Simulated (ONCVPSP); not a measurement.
## Pseudopotential generation for Zr: ONCV, BLYP, fully relativistic.

Zr, optimised norm-conserving Vanderbilt (ONCV), made with ONCVPSP 4.0.1 (BLYP, fully relativistic). Core [Ar] 3d10, reference 4s2 4p6 4d2 5s2. Waves: 4s+5s: rc 1.75 bohr, ncon 4, nbas 7, qcut 6.2 1/bohr, 2 projectors; 4p: rc 1.95 bohr, ncon 3, nbas 7, qcut 7.9 1/bohr, 1 projector; 4d: rc 2.05 bohr, ncon 5, nbas 7, qcut 5.3 1/bohr, 2 projectors, debl 3.1 Ha. Local part: polynomial inside 1.55 bohr (lpopt 5, dvloc0 2 Ha). Core correction: none.

Open shells are filled in proportion to 2j + 1.

All-electron outer shells of the reference configuration (BLYP, scalar-relativistic, ld1.x):

| shell | level (eV) | outermost node (bohr) | outermost maximum (bohr) |
| --- | --- | --- | --- |
| 3d | -174.53 | – | 0.35 |
| 4s | -54.29 | 0.55 | 1.08 |
| 4p | -32.23 | 0.56 | 1.17 |
| 5s | -4.30 | 1.47 | 3.11 |
| 4d | -3.43 | 0.58 | 1.61 |

(1) Is a potential produced?

## Answers

(1) No. ONCVPSP 4.0.1 stopped with "test_data: must have ncon+3 <= nbas <= ncon+5, l= 2": the input breaks a rule of the program on the basis size: nbas must lie between ncon + 3 and ncon + 5.

Time and hardware: the ONCVPSP run behind this lasted 0.01 s of wall time on one thread (processor not recorded).
